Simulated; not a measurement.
Bk4.25+, 92.75 electrons, occupied as [Xe] 4f14 5d10 5f(up 4, down 4) 6p6 6s(up 0.5, down 0.25) (fractional occupations, a model configuration).

Method: scalar-relativistic Kohn-Sham, r2SCAN, spin-polarised, spherical densities, finite nucleus; meta-GGA in the generalised Kohn-Sham scheme; Fermi nuclear charge, rms radius 5.82 fm (estimated from 0.836 A^(1/3) + 0.57 fm); computed with a radial shooting solver on a logarithmic mesh with Libxc functionals.

Energy parts (hartree):
total: -32046.0798
kinetic: 38542.2557
electron-nucleus: -81742.5793
Hartree: 11672.5565
exchange-correlation: -518.3126

Orbitals (lengths in bohr, moments of r in powers of bohr; r(90%) holds 90 % of the orbital's charge):
| orbital | occ. | eigenvalue (hartree) | <1/r> | <r^4> | r(90%) | <r> |
|---|---|---|---|---|---|---|
| 1s up | 1 | -4860.173 | 135.3 | 1.472e-07 | 0.0235 | 0.01260 |
| 1s down | 1 | -4860.172 | 135.3 | 1.472e-07 | 0.0235 | 0.01260 |
| 2s up | 1 | -930.5482 | 31.95 | 0.00001960 | 0.0828 | 0.05283 |
| 2s down | 1 | -930.5477 | 31.95 | 0.00001960 | 0.0828 | 0.05283 |
| 2p up | 3 | -758.4336 | 25.86 | 0.00001889 | 0.0819 | 0.04999 |
| 2p down | 3 | -758.4332 | 25.86 | 0.00001889 | 0.0819 | 0.04999 |
| 3s up | 1 | -240.8412 | 11.73 | 0.0006881 | 0.201 | 0.1364 |
| 3s down | 1 | -240.8407 | 11.73 | 0.0006881 | 0.201 | 0.1364 |
| 3p up | 3 | -193.5059 | 10.03 | 0.0008569 | 0.212 | 0.1419 |
| 3p down | 3 | -193.5054 | 10.03 | 0.0008569 | 0.212 | 0.1419 |
| 3d up | 5 | -155.5771 | 9.234 | 0.0006682 | 0.200 | 0.1295 |
| 3d down | 5 | -155.5766 | 9.234 | 0.0006682 | 0.200 | 0.1295 |
| 4s up | 1 | -64.88700 | 5.128 | 0.01350 | 0.420 | 0.2937 |
| 4s down | 1 | -64.88578 | 5.128 | 0.01350 | 0.420 | 0.2937 |
| 4p up | 3 | -49.41015 | 4.454 | 0.01923 | 0.459 | 0.3184 |
| 4p down | 3 | -49.40882 | 4.455 | 0.01923 | 0.459 | 0.3184 |
| 4d up | 5 | -34.89624 | 4.019 | 0.02385 | 0.486 | 0.3296 |
| 4d down | 5 | -34.89476 | 4.019 | 0.02385 | 0.486 | 0.3296 |
| 4f up | 7 | -19.96511 | 3.676 | 0.02532 | 0.495 | 0.3215 |
| 4f down | 7 | -19.96373 | 3.676 | 0.02532 | 0.494 | 0.3215 |
| 5s up | 1 | -16.14533 | 2.342 | 0.2302 | 0.849 | 0.6030 |
| 5s down | 1 | -16.14309 | 2.341 | 0.2301 | 0.849 | 0.6030 |
| 5p up | 3 | -11.25923 | 2.009 | 0.3822 | 0.965 | 0.6800 |
| 5p down | 3 | -11.25715 | 2.009 | 0.3817 | 0.965 | 0.6799 |
| 5d up | 5 | -6.35557 | 1.688 | 0.7407 | 1.14 | 0.7869 |
| 5d down | 5 | -6.35185 | 1.689 | 0.7383 | 1.14 | 0.7864 |
| 6s up | 0.5 | -3.74650 | 1.019 | 5.029 | 1.84 | 1.302 |
| 6s down | 0.25 | -3.73122 | 1.018 | 5.048 | 1.84 | 1.303 |
| 6p up | 3 | -2.51776 | 0.8233 | 10.78 | 2.23 | 1.569 |
| 6p down | 3 | -2.50693 | 0.8211 | 10.87 | 2.24 | 1.572 |
| 5f up | 4 | -1.85936 | 1.178 | 3.998 | 1.74 | 1.113 |
| 5f down | 4 | -1.85272 | 1.178 | 4.009 | 1.74 | 1.112 |

The highest occupied level is 5f down at -50.415 eV. The density falls to 0.001 e/bohr^3 at r = 3.23 bohr. Summed over all electrons, <r^2> = 44.86 bohr^2, which gives a Langevin (diamagnetic) susceptibility term of -35.5 x 10^-6 cm^3/mol. The electron density at the nucleus is 1.054e+07 e/bohr^3 (large components only). Spin moment in Bohr magnetons: 0.25.

Cost: the calculation behind this took 0.34 s on one thread (processor not recorded).
